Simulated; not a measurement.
The numbers below are computed, except where a source is named.
Isoelectronic series with 75 electrons, all held in the configuration [Xe] 4f14 5d5 6s2, which need not be the ground one along the series. Code: a radial shooting solver on a logarithmic mesh with Libxc functionals. Model: scalar-relativistic Kohn-Sham, LDA (Slater exchange, Perdew-Wang correlation), spin-polarised, spherical densities, finite nucleus; open shells are filled with parallel spins first (spin-orbit coupling, left out, can overturn this in heavy ions); Fermi nuclear charge, rms radius of each element as measured or else 0.836 A^(1/3) + 0.57 fm. Total energies (hartree) and mean radii <r> (bohr):

ion    E (hartree)  6s down   5d up   6s up
Re     -16679.9392    3.221   1.900   2.982
Hg5+   -19599.5754    1.981   1.258   1.942
At10+  -22816.8304    1.536   1.006   1.519
Th15+  -26346.6135    1.275  0.8510   1.264
Am20+  -30209.4386    1.095  0.7426   1.088
Fm25+  -34430.9862   0.9603  0.6608  0.9552
Db30+  -39040.9231   0.8543  0.5964  0.8504
Ds35+  -44078.7426   0.7677  0.5439  0.7647
Mc40+  -49596.3017   0.6948  0.5001  0.6924

5d up drops below 6s up between Re and Hg5+.

Cost: 9 timed runs behind this needed 0.25 to 0.27 s of wall time each (median 0.26 s), on one thread (processor not recorded).
